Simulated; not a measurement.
Results of a calculation; reference values are marked as such.
Th5+, configuration [Hg] 6p5. Code: a radial shooting solver on a logarithmic mesh with Libxc functionals. Model: scalar-relativistic Kohn-Sham, exchange-only LDA, spin-polarised, spherical densities, point nucleus; open shells are filled with parallel spins first (spin-orbit coupling, left out, can overturn this in heavy ions).

Normalised radial functions P(r) = r R(r), r in bohr:

r,5p down,6s up,6s down
0.001556,0.0097,0.0831,0.0835
0.002417,0.0196,0.1046,0.1051
0.003723,0.0386,0.1231,0.1236
0.00578,0.0750,0.1293,0.1299
0.008975,0.1394,0.1060,0.1065
0.01394,0.2387,0.0338,0.0340
0.02146,0.3499,-0.0844,-0.0848
0.03333,0.3854,-0.1886,-0.1894
0.05175,0.1720,-0.1306,-0.1311
0.08035,-0.3151,0.1419,0.1425
0.1238,-0.5208,0.2578,0.2589
0.1922,0.2007,-0.1645,-0.1653
0.2984,0.7678,-0.3216,-0.3229
0.4633,-0.3597,0.4008,0.4027
0.7137,-1.3587,0.3132,0.3135
1.108,-0.7635,-0.7812,-0.7849
1.721,-0.1217,-0.8563,-0.8539
2.672,-0.0042,-0.2342,-0.2334
4.115,0.0000,-0.0148,-0.0149

5p down: eigenvalue -235.97 eV, 3 radial nodes at r = 0.0614, 0.176, 0.419 bohr, <r> = 0.784 bohr, 90 % of the charge inside 1.12 bohr. 6s up: eigenvalue -90.361 eV, 5 radial nodes at r = 0.0160, 0.0655, 0.168, 0.372, 0.813 bohr, <r> = 1.50 bohr, 90 % of the charge inside 2.11 bohr. 6s down: eigenvalue -89.522 eV, 5 radial nodes at r = 0.0160, 0.0655, 0.168, 0.372, 0.812 bohr, <r> = 1.50 bohr, 90 % of the charge inside 2.11 bohr.

Time and hardware: the calculation behind this needed 0.33 s of wall time on one thread (processor not recorded).
